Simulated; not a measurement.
Reactions of `FC1([SiH3])COC1`.

Gas-phase electronic energies from the program, PBE0-D4/def2-TZVP geometries. CBS: MP2 limit from def2 TZ/QZ plus the TZ coupled-cluster correction, frozen cores. This one scheme is used for every species. One conformer a species, not always the lowest.

(1) Order these by ΔE at CCSD(T)/CBS, lowest first. (Best estimate.)
A. `FC1([SiH3])COC1` + `OB[SiH3]` → `[SiH3]BO[SiH3]` + `FC1COC1`
B. `FC1([SiH3])COC1` + `NO` → `N[SiH3]` + `OC1(F)COC1`
C. `FC1([SiH3])COC1` + H₂O → `OC1(F)COC1` + SiH₄
D. `FC1([SiH3])COC1` + `C=C[SiH2]O` → `C=C[SiH2]O[SiH3]` + `FC1COC1`

Largest T1 diagnostic: 0.014, for `OB[SiH3]`.

## Answers

(1) B (-59.3 kcal/mol), D (-30.0 kcal/mol), A (-24.1 kcal/mol), C (+7.9 kcal/mol).

Wall-clock times of runs on species here: PBE0-D4/def2-TZVP vibrational analysis (8 runs), 0.8 s to 4 min each. They ran on 2 to 4 threads of various AMD EPYC and Arm Neoverse processors (where recorded). Some shared hosts; development build.
